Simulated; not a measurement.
Start from `COBBr` and change one atom or group to get `COB[SiH3]`.

PBE0-D4/def2-TZVP geometries, multiplicity 1. Each molecule was computed in one conformer, which needn't be the lowest.

Scalar relativity is left out up to krypton. Spin–orbit coupling is left out; it splits and shifts lone-pair levels of the heavy atoms by tenths of an eV.

```tsv
property	`COBBr`
HOMO energy (B3LYP/def2-TZVPP) / eV	-7.87
size of the dipole moment (B3LYP/def2-TZVPP) / D	2.88
ideal-gas entropy at 298 K and 1 bar (rigid rotor, harmonic PBE0-D4/def2-TZVP) / J/(mol·K)	315
LUMO energy (B3LYP/def2-TZVPP) / eV	-0.70
HOMO–LUMO gap (B3LYP/def2-TZVPP) / eV	7.18
size of the dipole moment (ωB97M-V/def2-TZVPP) / D	2.93
```

Question: Give the same properties after the change, and the shifts. (Estimate.)

Answer: The calculation gave: 
```tsv
property	`COB[SiH3]`	shift
HOMO energy (B3LYP/def2-TZVPP) / eV	-7.56	0.31
size of the dipole moment (B3LYP/def2-TZVPP) / D	2.38	-0.50
ideal-gas entropy at 298 K and 1 bar (rigid rotor, harmonic PBE0-D4/def2-TZVP) / J/(mol·K)	334	19
LUMO energy (B3LYP/def2-TZVPP) / eV	-1.18	-0.48
HOMO–LUMO gap (B3LYP/def2-TZVPP) / eV	6.38	-0.80
size of the dipole moment (ωB97M-V/def2-TZVPP) / D	2.39	-0.54
```

With PBE0 the HOMO rises by 0.40 eV and the LUMO falls by 0.50 eV, so the gap narrows by about 0.90 eV. PBE moves the HOMO by 0.36 eV and ωB97M-V by 0.47 eV. The zero-point energy changes by 61.5 kJ/mol with +9 modes. Dipoles are sizes alone; their direction can turn.

B3LYP here is the variant with VWN-RPA as its local correlation; programs differ in this.

Positive LUMOs are unbound, so they and the gaps depend on the basis.

Wall times of runs on species here (8 to 11 atoms): PBE0-D4/def2-TZVPP single point (2 runs), 1.4 to 2.6 s each; B97M-V/def2-TZVPP single point (2 runs), 3.9 to 7 s each; wB97M-V/def2-TZVPP single point (2 runs), 4.8 to 9.5 s each; PBE0-D4/def2-TZVP relaxation (2 runs), 11 to 17 s each; PBE0-D4/def2-TZVP vibrational analysis (2 runs), 51 s to 2 min each. They ran on 2 threads of Intel Xeon Platinum 8488C (where recorded). Some hosts were shared with other jobs. The program was a development build.
